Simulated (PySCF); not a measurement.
Frontier orbitals and the lowest excitations

Compound: SiH(NMeEt)3, C9H25N3Si.
Structure used (PBE0-D3(BJ)/def2-SVP), in Å, numbered top down from 1:
```xyz
38
C9H25N3Si angstrom
Si     0.0041   -0.0360    0.2495
H     -0.0735   -0.1905    1.7393
N      1.6707   -0.0968   -0.2247
C      2.1565   -0.8428   -1.3542
C      2.6462    0.6881    0.4998
C      3.6361   -0.1345    1.3138
H      2.6075   -0.1856   -2.1256
H      2.9223   -1.5914   -1.0772
H      1.3237   -1.3871   -1.8228
H      3.1998    1.3449   -0.2029
H      2.1060    1.3733    1.1769
H      4.3467    0.5180    1.8447
H      3.1063   -0.7477    2.0591
H      4.2238   -0.8121    0.6758
N     -0.6891    1.4894   -0.1966
C     -0.0908    2.4105   -1.1250
C     -1.9714    1.8697    0.3542
C     -1.9139    3.0233    1.3468
H     -0.7488    2.6048   -1.9961
H      0.1442    3.3916   -0.6703
H      0.8524    1.9923   -1.5048
H     -2.6729    2.1231   -0.4673
H     -2.4099    0.9867    0.8516
H     -2.9184    3.2650    1.7276
H     -1.2726    2.7647    2.2036
H     -1.5074    3.9361    0.8849
N     -0.8911   -1.3346   -0.4682
C     -1.7328   -1.1826   -1.6248
C     -0.7713   -2.6721    0.0698
C     -2.0208   -3.1756    0.7807
H     -1.3786   -1.7923   -2.4807
H     -2.7831   -1.4712   -1.4319
H     -1.7385   -0.1299   -1.9426
H     -0.4941   -3.3786   -0.7391
H      0.0761   -2.6885    0.7772
H     -1.8730   -4.1982    1.1619
H     -2.2689   -2.5217    1.6311
H     -2.8911   -3.1965    0.1072
```

Method used: PySCF 2.14.0, density-fitted response routines, TDDFT CAM-B3LYP/def2-SVPD, vertical, gas phase, core orbitals frozen in the response.

Kohn–Sham orbitals with the atoms that hold most of them (Löwdin shares over 4%, at most four atoms; ? is withheld):

| orbital | ε (eV) | atoms |
| --- | --- | --- |
| HOMO-3 | -10.54 | C5 13%, N3 12%, C6 8%, Si1 7% |
| HOMO-2 | -7.65 | N27 37%, N15 11%, N3 9%, C28 7% |
| HOMO-1 | -7.62 | N3 29%, N15 27%, Si1 5%, C4 5% |
| HOMO | ? | ? |
| LUMO | 1.21 | ? |
| LUMO+1 | 1.62 | C6 13%, C4 6%, H8 6%, H14 6% |
| LUMO+2 | 1.64 | C30 10%, C18 9%, H20 6%, C16 6% |

(1) Give the leading atoms of the LUMO.

(2) Which atoms hold the HOMO, and with what shares?

(3) What is the HOMO energy, and the HOMO–LUMO gap?

## Answers

(1) C28 (bonded to N and 3 H) 6%; C4 (bonded to N and 3 H) 6%; C16 (bonded to N and 3 H) 6%; Si1 (bonded to 3 N and H) 5%. By element: carbon 19% or more, silicon 5%.

(2) N27 (bonded to 2 C and Si) 19%; N15 (bonded to 2 C and Si) 19%; N3 (bonded to 2 C and Si) 19%; Si1 (bonded to 3 N and H) 6%. By element: nitrogen 57%, silicon 6%.

(3) ε(HOMO) = -7.21 eV; the gap is 8.42 eV (0.3094 hartree).

Question: How does S1 compare with the orbital gap of 8.42 eV?

Answer: S1 is at 5.86 eV (f = 0.011), 2.56 eV below the gap, made of HOMO→LUMO (82%). 

Next come S2 at 6.08 eV (f 0.015), HOMO-1→LUMO (56%), HOMO→LUMO+1 (25%); S3 at 6.11 eV (f 0.015), HOMO-2→LUMO (54%), HOMO→LUMO+2 (27%); S4 at 6.47 eV (f 0.035), HOMO→LUMO+1 (24%), HOMO→LUMO+4 (14%), HOMO-1→LUMO+2 (8%); S5 at 6.48 eV (f 0.036), HOMO→LUMO+2 (22%), HOMO→LUMO+5 (14%), HOMO→LUMO+4 (9%).

Orbitals of the list HOMO-3 to LUMO+2 that lie within 0.01 eV of each other are written together with a slash and their weights summed (≥ marks a lower bound); for degenerate orbitals outside that list single weights are arbitrary.

One conformer stands for the species.

Without π bonds the low states are Rydberg-like; a valence basis with one diffuse set may place them up to an eV too high.

Run time: the TDDFT CAM-B3LYP/def2-SVPD run behind this (38 atoms in its input) needed 3.4 min of wall time on 2 threads of AMD EPYC 9R45, with a peak memory of 4.3 GiB. The host was shared with other jobs.
